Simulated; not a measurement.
The gradient vanishes at this geometry of [Nb(O)Cl3]+ (point group Cs).

```xyz
5

Nb     0.0003    -0.0077     0.0125
O      1.4978    -0.6294    -0.8338
Cl     0.6219     0.9193     1.9394
Cl    -0.7656     1.4540    -1.4989
Cl    -1.3545    -1.7363     0.3810
```
Charge +1, spin multiplicity 2.

A frequency calculation with B3LYP (VWN5)/def2-TZVP with def2 ECPs, unrestricted as run follows. What does it show?

Minimum. Vibrational wavenumbers (cm⁻¹): 67, 87, 121, 153, 157, 389, 462, 473, 646. No other multiplicity that converged ends lower. At this point <S²> = 0.77. Spin–orbit coupling is left out, which matters for heavy atoms.
